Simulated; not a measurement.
Species: [Ag(NH3)(OH)] (charge 0, multiplicity 1).

### Question
Give a relaxed geometry from the program with r2SCAN-D4/def2-SVP.

### Answer
One answer among several that fit: the end point of this relaxation (other conformers can exist).
Z-matrix (Å, degrees):
```
Ag
O 1 1.9684
H 2 0.9678 1 107.40
N 1 2.1364 3 161.78 2 179.99
H 4 1.0215 1 111.48 3 -13.29
H 4 1.0217 5 106.84 1 -122.98
H 4 1.0218 5 106.81 6 -114.27
```
